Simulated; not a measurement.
One change: `O[SiH2]OCF` becomes `FCO[SiH3]`.

PBE0-D4/def2-TZVP geometries, multiplicity 1. Each molecule was computed in one conformer, which needn't be the lowest.

| property | `O[SiH2]OCF` |
| --- | --- |
| HOMO–LUMO gap (B3LYP/def2-TZVPP) / eV | 8.66 |
| LUMO energy (B3LYP/def2-TZVPP) / eV | -0.02 |
| HOMO–LUMO gap (ωB97M-V/def2-TZVPP) / eV | 13.12 |
| HOMO energy (PBE/def2-TZVPP) / eV | -7.26 |
| LUMO energy (PBE/def2-TZVPP) / eV | -0.57 |
| size of the dipole moment (B3LYP/def2-TZVPP) / D | 2.47 |

(1) Give the same properties after the change, and the shifts. (An estimate is asked.)

Results:

(1) The calculation gave: 
```tsv
property	`FCO[SiH3]`	shift
HOMO–LUMO gap (B3LYP/def2-TZVPP) / eV	8.60	-0.06
LUMO energy (B3LYP/def2-TZVPP) / eV	-0.02	0.00
HOMO–LUMO gap (ωB97M-V/def2-TZVPP) / eV	13.09	-0.03
HOMO energy (PBE/def2-TZVPP) / eV	-7.27	-0.01
LUMO energy (PBE/def2-TZVPP) / eV	-0.68	-0.11
size of the dipole moment (B3LYP/def2-TZVPP) / D	1.32	-1.15
```

With PBE0 the HOMO rises by 0.06 eV and the LUMO falls by 0.11 eV, so the gap narrows by about 0.17 eV. PBE moves the HOMO by -0.01 eV and ωB97M-V by 0.06 eV. Dipoles are sizes alone; their direction can turn.

B3LYP here is the variant with VWN-RPA as its local correlation; programs differ in this.

Positive LUMOs are unbound, so they and the gaps depend on the basis.

Wall-clock times of runs on species here (9 to 10 atoms): PBE0-D4/def2-TZVPP single point (2 runs), 3.3 to 3.9 s each on 2 to 4 threads; PBE0-D4/def2-TZVP vibrational analysis, 2 min on 2 threads. They ran on Arm Neoverse N1 or Arm Neoverse V1. The hosts were shared, so the times are rough. The program was a development build.
